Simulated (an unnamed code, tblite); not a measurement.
Removing and adding an electron: Pd(dmpe)H2 (C6H18P2Pd). Charge 0, multiplicity 1. Geometry: PBE0-D4/def2-SVP. The unnamed code, gas phase; energy differences of separate SCF runs; the oxidised species was run as a doublet alone; the reduced species was run as a doublet alone.

```csv
atom,x (Å),y (Å),z (Å)
Pd1,0.2638,1.7321,-0.8880
P2,1.4559,0.3760,0.5655
C3,2.8179,-0.5847,-0.1990
C4,2.2118,0.9673,2.1233
C5,0.2936,-0.9544,1.1587
C6,-0.6494,-1.3844,0.0386
P7,-1.3830,0.1030,-0.8110
C8,-2.8298,0.5013,0.2427
C9,-2.1617,-0.6301,-2.2956
H10,3.2451,-1.3240,0.4968
H11,3.6033,0.1146,-0.5206
H12,2.4448,-1.0974,-1.0973
H13,2.6358,0.1434,2.7188
H14,1.4511,1.4956,2.7157
H15,3.0052,1.6875,1.8771
H16,-0.2786,-0.5119,1.9923
H17,0.8513,-1.8111,1.5737
H18,-1.4400,-2.0595,0.4077
H19,-0.0939,-1.9378,-0.7382
H20,-3.5013,-0.3626,0.3687
H21,-2.4819,0.8437,1.2279
H22,-3.3823,1.3325,-0.2192
H23,-2.8379,-1.4619,-2.0428
H24,-2.7260,0.1547,-2.8194
H25,-1.3756,-0.9886,-2.9755
H26,-0.4349,2.7232,-1.9124
H27,1.2968,2.9334,-0.9885
```

In the def2 sets Pd takes a core potential; there is no spin–orbit coupling. The xTB rows come from tblite.

**Question.** Estimate orbital energies and vertical ionisation energies and electron affinities at: GFN1-xTB; GFN2-xTB; PBE-D4/def2-TZVP; r2SCAN-D4/def2-TZVP; PBE0-D4/def2-TZVP.

**Answer.** 
```tsv
level	−HOMO (eV)	vertical IE (eV)	−LUMO (eV)	vertical EA (eV)	HOMO–LUMO gap (eV)	IE − EA (eV)	remarks
GFN1-xTB	9.89	12.97	5.79	3.62	4.10	9.35	–
GFN2-xTB	8.72	11.59	4.64	2.67	4.09	8.92	–
PBE-D4/def2-TZVP	4.58	–	0.97	-0.76	3.60	–	HOMO above zero (-1 doublet)
r2SCAN-D4/def2-TZVP	4.73	7.46	0.75	-0.89	3.98	8.35	HOMO above zero (-1 doublet)
PBE0-D4/def2-TZVP	5.77	7.47	0.23	-0.91	5.54	8.38	HOMO above zero (-1 doublet)
```

Run but left out: PBE-D4/def2-TZVP (charge +1 doublet: an occupied level 0.03 eV above an empty one).   A HOMO above zero means that the electron is unbound at that level or that self-interaction error raises the level; the energy of removing that electron tells which. Raw xTB energy differences between charge states are shifted by several eV; the methods need an empirical correction for them. Sets without diffuse functions give affinities that are too small. A negative affinity means that the extra electron isn't bound; its size then hangs on the basis.

Wall-clock times with 27 atoms in the input: PBE-D4/def2-TZVP single point in the unnamed code (2 runs), 13 to 24 s each on 6 threads; r2SCAN-D4/def2-TZVP single point in the unnamed code (3 runs), 26 to 57 s each on 6 threads; PBE0-D4/def2-TZVP single point in the unnamed code (3 runs), 26 s to 1.9 min each on 6 threads. They ran on Intel Xeon at 2.5 GHz. Each time covers all that its run computed. The hosts were shared with other jobs. The unnamed code was a development build.
